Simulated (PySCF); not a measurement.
Li₂, charge +1, doublet, at a GFN2-xTB geometry (such geometries of metal compounds can be far from the true shape) (a state made from the parent by changing its charge; the spin is typed, not shown lowest).

The PySCF input:
```python
from pyscf import gto, scf, dft

mol = gto.M(
    atom='''
Li   -0.00000000   -0.00000000   -1.37032182
Li    0.00000000    0.00000000    1.37032182
''',
    basis='6-31g*',
    charge=1,
    spin=1,
    verbose=4,
)

mf = dft.UKS(mol)
mf.xc = 'blyp'
mf = mf.density_fit(auxbasis='def2-universal-jkfit')
mf.kernel()
mf.analyze()
```

What is the computed <S^2> (DF-BLYP/6-31G*)?

0.750

What HOMO energy does DF-BLYP/6-31G* give?

-8.71 eV

What total energy does DF-BLYP/6-31G* give?

-14.8003 Eh

These values belong to the state on which the SCF converged, which isn't shown to be the lowest.
